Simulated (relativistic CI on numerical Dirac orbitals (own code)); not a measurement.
## Line list: Electric-dipole lines, Es⁴⁷⁺

Method of calculation: Dirac-Coulomb-Breit CI, orbitals from a KLI potential per configuration, a model potential for QED, unscaled Slater integrals (own radial code, finite nucleus).

Configurations in the expansion (outside the closed core [Ar] 3d10): 4s²4p⁶4d¹⁰4f⁶, 4s²4p⁶4d⁹4f⁷, 4s²4p⁶4d¹⁰4f⁵5s, 4s²4p⁵4d¹⁰4f⁷, 4s²4p⁶4d¹⁰4f⁵5p, 4s²4p⁶4d¹⁰4f⁴5s², 4s²4p⁶4d¹⁰4f⁴5s5p, 4p⁶4d¹⁰4f⁸, 4s²4p⁶4d¹⁰4f⁵6p. Levels of other configurations are missing.

```tsv
λ vac (nm)	Lower	Upper	A (s⁻¹)	gf	Branching (%)
3.0026	4s²4p⁶4d¹⁰4f⁶ ³P0 [1]	4s²4p⁶4d⁹4f⁷ ⁵F°1 [393]	3.92e+12	1.59e+00	95.7
3.0226	4s²4p⁶4d¹⁰4f⁶ ³P0 [1]	4s²4p⁶4d⁹4f⁷ ⁵P°1 [371]	1.13e+12	4.63e-01	99.0
3.0563	4s²4p⁶4d¹⁰4f⁶ ³P0 [1]	4s²4p⁶4d⁹4f⁷ ³D°1 [352]	1.80e+11	7.56e-02	87.1
3.1243	4s²4p⁶4d¹⁰4f⁶ ⁵D1 [2]	4s²4p⁶4d⁹4f⁷ ⁵D°2 [394]	1.88e+11	1.37e-01	83.6
3.1251	4s²4p⁶4d¹⁰4f⁶ ⁵D1 [2]	4s²4p⁶4d⁹4f⁷ ⁵F°1 [393]	1.62e+11	7.11e-02	3.9
3.1375	4s²4p⁶4d¹⁰4f⁶ ⁵D1 [2]	4s²4p⁶4d⁹4f⁷ ³F°2 [379]	4.37e+10	3.23e-02	79.4
3.1444	4s²4p⁶4d¹⁰4f⁶ ⁵D1 [2]	4s²4p⁶4d⁹4f⁷ ³P°2 [373]	5.71e+11	4.23e-01	87.4
3.1624	4s²4p⁶4d¹⁰4f⁶ ⁵D1 [2]	4s²4p⁶4d⁹4f⁷ ⁷D°2 [365]	4.73e+10	3.55e-02	57.0
3.1931	4s²4p⁶4d¹⁰4f⁶ ³H6 [4]	4s²4p⁶4d⁹4f⁷ ³I°7 [395]	1.02e+11	2.34e-01	90.7
3.2028	4s²4p⁶4d¹⁰4f⁶ ⁵D1 [2]	4s²4p⁶4d⁹4f⁷ ³F°2 [346]	1.02e+11	7.85e-02	74.5
3.2030	4s²4p⁶4d¹⁰4f⁶ ³H6 [4]	4s²4p⁶4d⁹4f⁷ ³I°7 [385]	1.40e+11	3.22e-01	92.2
3.2072	4s²4p⁶4d¹⁰4f⁶ ⁷F2 [3]	4s²4p⁶4d⁹4f⁷ ³P°2 [373]	4.57e+10	3.52e-02	7.0
3.2251	4s²4p⁶4d¹⁰4f⁶ ⁷F3 [5]	4s²4p⁶4d⁹4f⁷ ³G°4 [383]	3.33e+10	4.68e-02	49.4
3.2319	4s²4p⁶4d¹⁰4f⁶ ⁷F2 [3]	4s²4p⁶4d⁹4f⁷ ⁵F°3 [361]	5.50e+10	6.03e-02	67.1
3.2469	4s²4p⁶4d¹⁰4f⁶ ³H6 [4]	4s²4p⁶4d⁹4f⁷ ⁵I°7 [357]	2.11e+10	4.99e-02	65.4
3.2520	4s²4p⁶4d¹⁰4f⁶ ⁵G4 [6]	4s²4p⁶4d⁹4f⁷ ⁵G°5 [377]	4.10e+10	7.15e-02	70.3
3.2944	4s²4p⁶4d¹⁰4f⁶ ³H6 [4]	4s²4p⁶4d⁹4f⁷ ⁵I°7 [338]	1.54e+10	3.75e-02	63.2
3.2959	4s²4p⁶4d¹⁰4f⁶ ⁵G5 [7]	4s²4p⁶4d⁹4f⁷ ³H°6 [356]	2.96e+10	6.26e-02	87.8
3.3014	4s²4p⁶4d¹⁰4f⁶ ⁷F3 [5]	4s²4p⁶4d⁹4f⁷ ⁵F°4 [345]	6.08e+10	8.95e-02	64.6
3.3274	4s²4p⁶4d¹⁰4f⁶ ⁵G5 [7]	4s²4p⁶4d⁹4f⁷ ³H°6 [344]	5.60e+10	1.21e-01	82.9
```

Terms are leading LS components. Brackets give the number of a level in order of energy, since labels repeat. The list gives strong lines, with weight on those to low levels, without lines whose two gauges differ by over a factor of 2.5, among the lowest 400 of 9685 levels, so that lines to higher ones, which can be the strongest, are missing. Levels whose partners in the same complex of configurations lie outside the list can be far off, and so can their lines. Rates are taken at the computed energies, electric ones in the length gauge.

At this charge energies of transitions that change n are usually good to better than 1 %, and those within a shell (Δn = 0) to a few per cent.

LS names give the leading component of a level, which can be under half, so a name can repeat, a term be missing and a line seem to break the LS rules.

The calculation behind this took 25 s (wall time) on one thread (processor not recorded).
